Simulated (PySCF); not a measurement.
PySCF job for Mg(SH)(SiH3) (H₄MgSSi), SMILES [SiH3][Mg][SH], PBE/def2-TZVPD. Coordinates come from a PBE-D3(BJ)/def2-TZVP optimisation. Other conformers were not sampled.

```python
import numpy as np
from pyscf import gto, scf, dft, lo
from pyscf.data import radii
from pyscf.prop.polarizability import rks as pol

mol = gto.M(
    atom='''
    Mg    0.02524777    0.09901768   -0.08404547
    S     0.55084660    1.75931715   -1.60492599
    H     1.40305539    0.93913984   -2.26826285
    Si   -0.59416403   -1.70965535    1.63508438
    H    -1.32269085   -2.86948701    1.01773358
    H    -1.48765947   -1.18358353    2.72261032
    H     0.60907250   -2.28818074    2.32409894
    ''',
    basis='def2-TZVPD',
    charge=0,
    spin=0,
    max_memory=1600,
    verbose=4,
)
mf = dft.RKS(mol, xc='pbe').density_fit(auxbasis='def2-universal-jkfit')
mf.grids.level = 3
mf.conv_tol = 1e-10
mf.max_cycle = 100
mf.kernel()
mf.analyze()

# [left out here: the lines that compute and print the populations, bond orders and multipoles]
```

Output:

```
PySCF version 2.14.0

[INPUT] verbose = 4
[INPUT] num. atoms = 7
[INPUT] num. electrons = 46
[INPUT] charge = 0
[INPUT] spin (= nelec alpha-beta = 2S) = 0
[INPUT] symmetry False subgroup None
[INPUT] Mole.unit = angstrom
[INPUT] Symbol           X                Y                Z      unit          X                Y                Z       unit  Magmom
[INPUT]  1 Mg     0.025247770000   0.099017680000  -0.084045470000 AA    0.047711370556   0.187116296690  -0.158822920310 Bohr   0.0
[INPUT]  2 S      0.550846600000   1.759317150000  -1.604925990000 AA    1.040949210648   3.324627579750  -3.032870571296 Bohr   0.0
[INPUT]  3 H      1.403055390000   0.939139840000  -2.268262850000 AA    2.651390424695   1.774717090268  -4.286395565025 Bohr   0.0
[INPUT]  4 Si    -0.594164030000  -1.709655350000   1.635084380000 AA   -1.122807289768  -3.230780378897   3.089861668754 Bohr   0.0
[INPUT]  5 H     -1.322690850000  -2.869487010000   1.017733580000 AA   -2.499523453968  -5.422544566897   1.923237733973 Bohr   0.0
[INPUT]  6 H     -1.487659470000  -1.183583530000   2.722610320000 AA   -2.811268964916  -2.236648717246   5.144987848714 Bohr   0.0
[INPUT]  7 H      0.609072500000  -2.288180740000   2.324098940000 AA    1.150980215004  -4.324034922105   4.391910482992 Bohr   0.0

nuclear repulsion = 138.598167860406
number of shells = 64
number of NR pGTOs = 241
number of NR cGTOs = 160
basis = def2-TZVPD
ecp = {}


[settings echo left out]
init E= -889.625828560407
  HOMO = -0.257149531766292  LUMO = -0.0841087694504236  gap/eV = 4.70868
cycle= 1 E= -889.715439139747  delta_E= -0.0896  |g|= 0.38  |ddm|= 2.12
  HOMO = -0.152033394224038  LUMO = -0.0734427836128926  gap/eV = 2.13856
cycle= 2 E= -889.588760636521  delta_E= 0.127  |g|= 0.715  |ddm|= 1.47
  HOMO = -0.216892962974897  LUMO = -0.0656642458367312  gap/eV = 4.11514
cycle= 3 E= -889.765844752676  delta_E= -0.177  |g|= 0.0906  |ddm|= 0.951
  HOMO = -0.215838006701385  LUMO = -0.070722777499492  gap/eV = 3.94879
[...]
MO #74  energy= 0.430910195685427  occ= 0
MO #75  energy= 0.431736865674485  occ= 0
MO #76  energy= 0.446343049833973  occ= 0
MO #77  energy= 0.44806984166667   occ= 0
MO #78  energy= 0.457001062532655  occ= 0
MO #79  energy= 0.461246689941135  occ= 0
MO #80  energy= 0.461795361036526  occ= 0
MO #81  energy= 0.495358722344222  occ= 0
MO #82  energy= 0.499833583007259  occ= 0
MO #83  energy= 0.512403602437857  occ= 0
MO #84  energy= 0.55589397056539   occ= 0
MO #85  energy= 0.55752978187357   occ= 0
MO #86  energy= 0.563871562326154  occ= 0
MO #87  energy= 0.565178763818235  occ= 0
MO #88  energy= 0.575542065844777  occ= 0
MO #89  energy= 0.62369419744618   occ= 0
MO #90  energy= 0.625666626276796  occ= 0
MO #91  energy= 0.654826735226934  occ= 0
MO #92  energy= 0.658797855410081  occ= 0
MO #93  energy= 0.675469334778368  occ= 0
MO #94  energy= 0.687711047372694  occ= 0
MO #95  energy= 0.734524474312746  occ= 0
MO #96  energy= 0.826713479510559  occ= 0
MO #97  energy= 0.950708548609128  occ= 0
MO #98  energy= 1.00535446425692   occ= 0
MO #99  energy= 1.00735559143793   occ= 0
MO #100 energy= 1.00945951157921   occ= 0
MO #101 energy= 1.07239502501664   occ= 0
MO #102 energy= 1.09414453996617   occ= 0
MO #103 energy= 1.0944780065345    occ= 0
MO #104 energy= 1.13442857286017   occ= 0
MO #105 energy= 1.14399554964358   occ= 0
MO #106 energy= 1.16755027205686   occ= 0
MO #107 energy= 1.16947131331939   occ= 0
MO #108 energy= 1.17191890252324   occ= 0
MO #109 energy= 1.33333422897817   occ= 0
MO #110 energy= 1.38584273060583   occ= 0
MO #111 energy= 1.42283707054951   occ= 0
MO #112 energy= 1.48621447510705   occ= 0
MO #113 energy= 1.48743191630027   occ= 0
MO #114 energy= 1.52843516495164   occ= 0
MO #115 energy= 1.54252176911411   occ= 0
MO #116 energy= 1.57822430624474   occ= 0
MO #117 energy= 1.59300711498136   occ= 0
MO #118 energy= 1.59598643703095   occ= 0
MO #119 energy= 1.60199118178562   occ= 0
MO #120 energy= 1.62460767049696   occ= 0
MO #121 energy= 1.67103671176273   occ= 0
MO #122 energy= 1.70023328433766   occ= 0
MO #123 energy= 1.77040874353776   occ= 0
MO #124 energy= 1.8021072277467    occ= 0
MO #125 energy= 1.80290712544003   occ= 0
MO #126 energy= 1.84359937713002   occ= 0
MO #127 energy= 1.84781040087434   occ= 0
MO #128 energy= 1.89273406983328   occ= 0
MO #129 energy= 1.90579969777665   occ= 0
MO #130 energy= 1.90640789111818   occ= 0
MO #131 energy= 1.91409967821994   occ= 0
MO #132 energy= 1.92388532073248   occ= 0
MO #133 energy= 1.94498964888949   occ= 0
MO #134 energy= 1.97502855245994   occ= 0
MO #135 energy= 2.03637665073832   occ= 0
MO #136 energy= 2.1263438184648    occ= 0
MO #137 energy= 2.16258291360331   occ= 0
MO #138 energy= 2.2422417242777    occ= 0
MO #139 energy= 2.35845041944599   occ= 0
MO #140 energy= 2.44071561445432   occ= 0
MO #141 energy= 2.44098799742083   occ= 0
MO #142 energy= 2.66401396584844   occ= 0
MO #143 energy= 2.74599619795269   occ= 0
MO #144 energy= 2.84204512583523   occ= 0
MO #145 energy= 2.84234650865511   occ= 0
MO #146 energy= 2.92044367678555   occ= 0
MO #147 energy= 4.98875858881843   occ= 0
MO #148 energy= 6.14001678796715   occ= 0
MO #149 energy= 6.14121875686754   occ= 0
MO #150 energy= 6.15955577251403   occ= 0
MO #151 energy= 6.2788689837117    occ= 0
MO #152 energy= 6.28026242605165   occ= 0
MO #153 energy= 6.32275387936693   occ= 0
MO #154 energy= 6.32677630029474   occ= 0
MO #155 energy= 6.55765628213176   occ= 0
MO #156 energy= 8.81852191364014   occ= 0
MO #157 energy= 8.89106279756187   occ= 0
MO #158 energy= 8.96309295269492   occ= 0
MO #159 energy= 10.3864979734371   occ= 0
MO #160 energy= 19.0051960964563   occ= 0
 ** Mulliken pop on meta-lowdin orthogonal AOs  **
 ** Mulliken pop  **
pop of  0 Mg 1s           1.99998
pop of  0 Mg 2s           1.99959
pop of  0 Mg 3s           0.75101
pop of  0 Mg 4s           0.00718
pop of  0 Mg 5s           0.00021
pop of  0 Mg 2px          1.99967
pop of  0 Mg 2py          1.99971
pop of  0 Mg 2pz          1.99971
pop of  0 Mg 3px          0.01201
pop of  0 Mg 3py          0.01056
pop of  0 Mg 3pz          0.01406
pop of  0 Mg 4px          0.00114
pop of  0 Mg 4py          0.00395
pop of  0 Mg 4pz          0.00373
pop of  0 Mg 5px          0.00200
pop of  0 Mg 5py          0.00371
pop of  0 Mg 5pz          0.00404
pop of  0 Mg 6px          0.00032
pop of  0 Mg 6py          0.00230
pop of  0 Mg 6pz          0.00189
pop of  0 Mg 3dxy         0.00021
pop of  0 Mg 3dyz         0.00041
pop of  0 Mg 3dz^2        0.00026
pop of  0 Mg 3dxz         0.00015
pop of  0 Mg 3dx2-y2      0.00018
pop of  0 Mg 4dxy         0.00187
pop of  0 Mg 4dyz         0.00269
pop of  0 Mg 4dz^2        0.00269
pop of  0 Mg 4dxz         0.00148
pop of  0 Mg 4dx2-y2      0.00065
pop of  0 Mg 5dxy         0.00025
pop of  0 Mg 5dyz         0.00021
pop of  0 Mg 5dz^2        0.00048
pop of  0 Mg 5dxz         0.00026
pop of  0 Mg 5dx2-y2      0.00049
pop of  1 S 1s            1.99999
pop of  1 S 2s            1.99961
pop of  1 S 3s            1.81542
pop of  1 S 4s            0.00687
pop of  1 S 5s            0.00091
pop of  1 S 6s            0.00062
pop of  1 S 2px           1.99984
pop of  1 S 2py           1.99984
pop of  1 S 2pz           1.99984
pop of  1 S 3px           1.63429
pop of  1 S 3py           1.62181
pop of  1 S 3pz           1.65074
pop of  1 S 4px           0.00711
pop of  1 S 4py           0.00277
pop of  1 S 4pz           0.00624
pop of  1 S 5px           0.00028
pop of  1 S 5py           0.00122
pop of  1 S 5pz           0.00088
pop of  1 S 6px           0.00017
pop of  1 S 6py           0.00049
pop of  1 S 6pz           0.00049
pop of  1 S 7px           0.00003
pop of  1 S 7py           0.00005
pop of  1 S 7pz           0.00005
pop of  1 S 3dxy          0.00984
pop of  1 S 3dyz          0.00979
pop of  1 S 3dz^2         0.00260
pop of  1 S 3dxz          0.00246
pop of  1 S 3dx2-y2       0.00529
pop of  1 S 4dxy          0.00168
pop of  1 S 4dyz          0.00122
pop of  1 S 4dz^2         0.00144
pop of  1 S 4dxz          0.00085
pop of  1 S 4dx2-y2       0.00103
pop of  1 S 5dxy          0.00053
pop of  1 S 5dyz          0.00060
pop of  1 S 5dz^2         0.00059
pop of  1 S 5dxz          0.00027
pop of  1 S 5dx2-y2       0.00028
pop of  1 S 4f-3          0.00012
pop of  1 S 4f-2          0.00048
pop of  1 S 4f-1          0.00008
pop of  1 S 4f+0          0.00015
pop of  1 S 4f+1          0.00021
pop of  1 S 4f+2          0.00023
pop of  1 S 4f+3          0.00014
pop of  2 H 1s            0.88407
pop of  2 H 2s            0.00697
pop of  2 H 3s            0.00115
pop of  2 H 2px           0.00329
pop of  2 H 2py           0.00209
pop of  2 H 2pz           0.00346
pop of  2 H 3px           0.00132
pop of  2 H 3py           0.00160
pop of  2 H 3pz           0.00121
pop of  3 Si 1s           1.99998
pop of  3 Si 2s           1.99956
pop of  3 Si 3s           1.26354
pop of  3 Si 4s           0.00593
pop of  3 Si 5s           0.00183
pop of  3 Si 6s           0.00133
pop of  3 Si 2px          1.99978
pop of  3 Si 2py          1.99978
pop of  3 Si 2pz          1.99978
pop of  3 Si 3px          0.89968
pop of  3 Si 3py          1.05635
pop of  3 Si 3pz          1.04035
pop of  3 Si 4px          0.00391
pop of  3 Si 4py          0.00361
pop of  3 Si 4pz          0.00367
pop of  3 Si 5px          0.00056
pop of  3 Si 5py          0.00060
pop of  3 Si 5pz          0.00060
pop of  3 Si 6px          0.00007
pop of  3 Si 6py          0.00008
pop of  3 Si 6pz          0.00008
pop of  3 Si 3dxy         0.00454
pop of  3 Si 3dyz         0.01052
pop of  3 Si 3dz^2        0.00106
pop of  3 Si 3dxz         0.00529
pop of  3 Si 3dx2-y2      0.00343
pop of  3 Si 4dxy         0.00166
pop of  3 Si 4dyz         0.00083
pop of  3 Si 4dz^2        0.00122
pop of  3 Si 4dxz         0.00177
pop of  3 Si 4dx2-y2      0.00048
pop of  3 Si 5dxy         0.00069
pop of  3 Si 5dyz         0.00105
pop of  3 Si 5dz^2        0.00050
pop of  3 Si 5dxz         0.00052
pop of  3 Si 5dx2-y2      0.00029
pop of  3 Si 4f-3         0.00008
pop of  3 Si 4f-2         0.00082
pop of  3 Si 4f-1         0.00024
pop of  3 Si 4f+0         0.00006
pop of  3 Si 4f+1         0.00004
pop of  3 Si 4f+2         0.00050
pop of  3 Si 4f+3         0.00010
pop of  4 H 1s            1.04671
pop of  4 H 2s            0.00251
pop of  4 H 3s            0.00041
pop of  4 H 2px           0.00064
pop of  4 H 2py           0.00145
pop of  4 H 2pz           0.00034
pop of  4 H 3px           0.00051
pop of  4 H 3py           0.00041
pop of  4 H 3pz           0.00044
pop of  5 H 1s            1.04619
pop of  5 H 2s            0.00250
pop of  5 H 3s            0.00038
pop of  5 H 2px           0.00087
pop of  5 H 2py           0.00024
pop of  5 H 2pz           0.00129
pop of  5 H 3px           0.00051
pop of  5 H 3py           0.00042
pop of  5 H 3pz           0.00040
pop of  6 H 1s            1.04672
pop of  6 H 2s            0.00250
pop of  6 H 3s            0.00040
pop of  6 H 2px           0.00131
pop of  6 H 2py           0.00049
pop of  6 H 2pz           0.00063
pop of  6 H 3px           0.00058
pop of  6 H 3py           0.00038
pop of  6 H 3pz           0.00038
 [note: PySCF takes these on meta-Lowdin orbitals]
 ** Mulliken atomic charges  **
charge of    0Mg =      1.17093
charge of    1S =     -0.78941
charge of    2H =      0.09484
charge of    3Si =     -0.31675
charge of    4H =     -0.05340
charge of    5H =     -0.05282
charge of    6H =     -0.05339
Dipole moment(X, Y, Z, Debye):  0.14871, -0.92699,  0.28243
Mulliken charges [ 0.3891 -0.5654  0.1877  0.0529 -0.02   -0.0242 -0.0201] spin [0. 0. 0. 0. 0. 0. 0.]
lowdin charges [ 0.4058  0.0663 -0.2883  0.3145 -0.1661 -0.1661 -0.1661] spin [0. 0. 0. 0. 0. 0. 0.]
meta_lowdin charges [ 1.1709 -0.7894  0.0948 -0.3168 -0.0534 -0.0528 -0.0534] spin [0. 0. 0. 0. 0. 0. 0.]
IAO charges [ 1.2673 -0.837   0.095  -0.2888 -0.0791 -0.0784 -0.079 ] spin [0. 0. 0. 0. 0. 0. 0.]
bond order Mg1-S2: Mayer 0.754, Wiberg (Lowdin) 1.338
bond order Mg1-H3: Mayer 0.007, Wiberg (Lowdin) 0.204
bond order S2-H3: Mayer 0.962, Wiberg (Lowdin) 1.609
bond order Mg1-Si4: Mayer 0.826, Wiberg (Lowdin) 0.832
bond order S2-Si4: Mayer 0.033, Wiberg (Lowdin) 0.148
bond order Mg1-H5: Mayer 0.033, Wiberg (Lowdin) 0.137
bond order Si4-H5: Mayer 0.905, Wiberg (Lowdin) 1.033
bond order Mg1-H6: Mayer 0.038, Wiberg (Lowdin) 0.137
bond order Si4-H6: Mayer 0.903, Wiberg (Lowdin) 1.033
bond order H5-H6: Mayer 0.021, Wiberg (Lowdin) 0.144
bond order Mg1-H7: Mayer 0.033, Wiberg (Lowdin) 0.137
bond order Si4-H7: Mayer 0.905, Wiberg (Lowdin) 1.033
bond order H5-H7: Mayer 0.021, Wiberg (Lowdin) 0.144
bond order H6-H7: Mayer 0.021, Wiberg (Lowdin) 0.144
dipole / D [ 0.1487 -0.927   0.2824] traceless quadrupole (Buckingham) / D A [[ 6.9491 -5.1594  0.2375]
 [-5.1594 -5.5284 12.0067]
 [ 0.2375 12.0067 -1.4207]]
ESP charges [ 0.6116 -0.4807  0.1231 -0.2378 -0.0107  0.009  -0.0145]
Isotropic polarizability 95.2629652837
Polarizability anisotropy 21.6030003912
 [note: PySCF takes this from the diagonal elements only (xx 80.87, yy 102.92, zz 102.00 bohr^3), so it depends on the orientation; the off-diagonal elements are large here (xy 10.16, xz -8.08, yz -25.43 bohr^3) and the rotation-invariant anisotropy is much larger]
```

The calculation finished and met its thresholds.
